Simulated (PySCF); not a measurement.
## Computed vibrations of [Hg(Cp)]+

[Hg(Cp)]+ (singlet). PySCF 2.14.0, RKS PBE0, Hg def2-SVP with ECP60, C def2-SVP, H def2-SVP; non-relativistic Hamiltonian with scalar-relativistic core potentials where named; density fitting; no spin-orbit coupling. Central differences of gradients.

```xyz
11

Hg    0.0000    0.0000   -0.5101
C     1.2269    0.0000    1.5791
C     0.3791    1.1669    1.5791
C    -0.9926    0.7212    1.5791
C    -0.9926   -0.7212    1.5791
C     0.3791   -1.1669    1.5791
H     2.3155    0.0000    1.6432
H     0.7155    2.2022    1.6432
H    -1.8733    1.3610    1.6432
H    -1.8733   -1.3610    1.6432
H     0.7155   -2.2022    1.6432
```

Run from Python with OMP_NUM_THREADS=2. Where DIIS fails, smearing, a level shift and second-order steps follow.
It took 64 s on 2 threads of Arm Neoverse V2, on a shared host.

Problem. What are the harmonic wavenumbers and infrared intensities?

Solution. Modes are labelled in C5v; negative numbers are unstable modes, those under 60 cm⁻¹ near the noise; a finer grid moves soft modes by up to 10 cm⁻¹.
```
cm⁻¹  km/mol  symmetry
-660       –        e1
-660       –        e1
 293     2.7        a1
 607     0.0        e2
 607     0.0        e2
 710     1.2        e1
 710     1.2        e1
 825   148.3        a1
 849     0.0        e2
 849     0.0        e2
 881     0.0        e2
 881     0.0        e2
 942     7.0        e1
 942     7.0        e1
1062     0.0        e2
1062     0.0        e2
1107    41.1        a1
1265     0.0        a2
1288    33.1        e1
1288    33.1        e1
1367     0.0        e2
1367     0.0        e2
3265     0.0        e2
3265     0.0        e2
3274    44.5        e1
3274    44.5        e1
3285     0.3        a1
```

Problem. Is this a minimum?

Solution. No: 2 unstable; the lowest moves the atoms so:
```
Hg  -0.02 -0.04  0.00
C    0.00  0.26  0.20
C    0.03 -0.02  0.46
C    0.17  0.23  0.09
C   -0.09  0.11 -0.40
C    0.19  0.06 -0.34
H    0.00  0.17  0.11
H    0.02 -0.01  0.26
H    0.11  0.15  0.05
H   -0.06  0.07 -0.23
H    0.12  0.04 -0.19
```
